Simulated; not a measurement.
Input (PBE0/def2-SVP):

Input:
```yaml
crystal:
  periodic: [false, false, false]
  atoms:
    - {symbol: C, position_ang: [-1.63291900, -1.01370175, 0.60023064]}
    - {symbol: C, position_ang: [-1.89176868, 0.49848039, 0.42478527]}
    - {symbol: C, position_ang: [-0.54694824, 1.07382555, 0.15935813]}
    - {symbol: C, position_ang: [0.34896302, 0.09773399, -0.10836676]}
    - {symbol: C, position_ang: [-0.27095253, -1.29582757, -0.07995184]}
    - {symbol: C, position_ang: [1.67311943, 0.35776813, -0.42228658]}
    - {symbol: N, position_ang: [2.77922333, 0.53138885, -0.67801704]}
    - {symbol: H, position_ang: [-2.42670452, -1.62348366, 0.17613685]}
    - {symbol: H, position_ang: [-1.56480710, -1.24923679, 1.66155860]}
    - {symbol: H, position_ang: [-2.37490994, 0.97099827, 1.28224618]}
    - {symbol: H, position_ang: [-2.53359448, 0.72255430, -0.43807763]}
    - {symbol: H, position_ang: [-0.32953169, 2.13432318, 0.15454765]}
    - {symbol: H, position_ang: [0.33665898, -2.01378185, 0.46843038]}
    - {symbol: H, position_ang: [-0.38377755, -1.66618231, -1.10107848]}
    - {symbol: H, position_ang: [3.74513916, 0.69541453, -0.90025760]}
basis:
  gaussian:
    orbitals: def2-SVP
hamiltonian:
  xc: {name: PBE0}
total_charge: 1
```

Output:

```
Functional definition: PBE0
integrals: 0.08 GiB planned
1584 factors; their error is unknown
0.19 GiB of the device are held for the grids
0.76 GiB of device memory are held for the factors and their scratch space
mean field: 0.56 GiB planned
mean field evaluation 1: about -7807.1086 eV, gradient 6.9e1 eV
mean field evaluation 2: about -7800.6651 eV, gradient 8.7e1 eV
mean field evaluation 4: about -7819.1495 eV, gradient 6.7e0 eV
mean field evaluation 8: about -7819.2558 eV, gradient 2.5e-1 eV
mean field evaluation 16: about -7819.2332 eV, gradient 2.4e-4 eV
mean field -7819.23324587 eV, -287.3515217190 hartree, gradient 4.4e-5 eV, S^2 0.000000; 0 other end points of the search recorded, 0 dependent functions left out
reference -7819.23327624 eV, -287.3515228351 hartree; 25, 25 occupied and 113, 113 virtual orbitals, 1584 factors
Total energy: -7819.23327624 eV, -287.3515228351 hartree
```

It need not be the lowest isomer of its formula.
